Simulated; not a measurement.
Question: These are the eigenvalues of the occupied orbitals of an atom or ion with whole-number occupations (eV). Method: Dirac Kohn-Sham, PBE, spin-unpolarised, spherical densities, finite nucleus; Fermi nuclear charge, rms radius of each element as measured or else 0.836 A^(1/3) + 0.57 fm; computed with a radial shooting solver on a logarithmic mesh with Libxc functionals.

orbital  eigenvalue
1s1/2     -128814.4
2s1/2     -32709.95

Which element is it, and in what charge state? The configuration may be excited. Open shells, if any, are shared by 2j + 1.

Answer: Z = 92, uranium, charge +89: U89+ in [He] 2s1. The 1s level, -4733.8 hartree, gives Z - s = 97.3 by -(Z - s)^2/2, which with screening and relativity narrows Z to a few neighbours, and the depths must fix Z and the occupations together.

Run time: the run behind this needed 0.04 s (wall time) on one thread of Arm Neoverse N1. The host was shared, so the time is rough.
